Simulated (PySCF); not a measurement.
Rows and methods have been separated. Pair them.

Species: CH7BClNSi.
SMILES: `NB(Cl)C[SiH3]`

The closed-shell ground state was solved 7 times with PySCF (density fitting, gas phase), always in the pcSseg-2 basis (292 functions), with these functionals: B3LYP, B97-2, BHandHLYP, CAM-B3LYP, KT2, LC-wPBE and wB97X-D. One conformer (not necessarily the lowest) at the PBE0-D3(BJ)/def2-SVP geometry, without solvent, vibrations or thermal averaging.

```json
{"row": "P", "total energy (Eh)": "-879.8254", "HOMO (eV)": "-6.99", "LUMO (eV)": "-0.77", "dipole (D)": "2.63"}
{"row": "Q", "total energy (Eh)": "-871.8098", "HOMO (eV)": "-8.00", "LUMO (eV)": "0.17", "dipole (D)": "2.68"}
{"row": "R", "total energy (Eh)": "-871.7632", "HOMO (eV)": "-9.67", "LUMO (eV)": "0.85", "dipole (D)": "2.69"}
{"row": "S", "total energy (Eh)": "-871.5155", "HOMO (eV)": "-11.09", "LUMO (eV)": "2.01", "dipole (D)": "2.72"}
{"row": "T", "total energy (Eh)": "-871.7331", "HOMO (eV)": "-9.53", "LUMO (eV)": "0.70", "dipole (D)": "2.68"}
{"row": "U", "total energy (Eh)": "-871.8554", "HOMO (eV)": "-8.02", "LUMO (eV)": "-0.15", "dipole (D)": "2.67"}
{"row": "V", "total energy (Eh)": "-871.7653", "HOMO (eV)": "-10.16", "LUMO (eV)": "1.83", "dipole (D)": "2.72"}
```

Q: Which functional belongs to which row?

A: P = KT2, Q = B97-2, R = CAM-B3LYP, S = LC-wPBE, T = BHandHLYP, U = B3LYP, V = wB97X-D. By rising HOMO–LUMO gap: KT2 (GGA) 6.22 eV; B3LYP (global hybrid, 20 % exact exchange) 7.87 eV; B97-2 (global hybrid, 21 % exact exchange) 8.17 eV; BHandHLYP (global hybrid, 50 % exact exchange) 10.23 eV; CAM-B3LYP (range-separated hybrid) 10.52 eV; wB97X-D (range-separated hybrid) 11.99 eV; LC-wPBE (range-separated hybrid) 13.10 eV. Total energies of different functionals aren't bounds to one another; each is stationary for its own functional.

The values belong to the conformer `[NH2:1][B:2]([Cl:3])[CH2:4][SiH3:5]`: N1–B2–C4–Si5 -100°, H–N1–B2–Cl3 180°, H–N1–B2–Cl3 0°.

wB97X-D is run here without its empirical dispersion term; that term would change no orbital, density or response property at a fixed geometry.

Wall time of the runs with 12 atoms in the input: BHandHLYP/pcSseg-2 NMR shielding, 39 s; B3LYP/pcSseg-2 NMR shielding, 39 s; B97-2/pcSseg-2 NMR shielding, 39 s; KT2/pcSseg-2 NMR shielding, 52 s; wB97X-D/pcSseg-2 NMR shielding, 55 s; CAM-B3LYP/pcSseg-2 NMR shielding, 55 s; LC-wPBE/pcSseg-2 NMR shielding, 67 s. They ran on one thread of Arm Neoverse V1. Each time covers all that its run computed. The hosts were shared with other jobs.
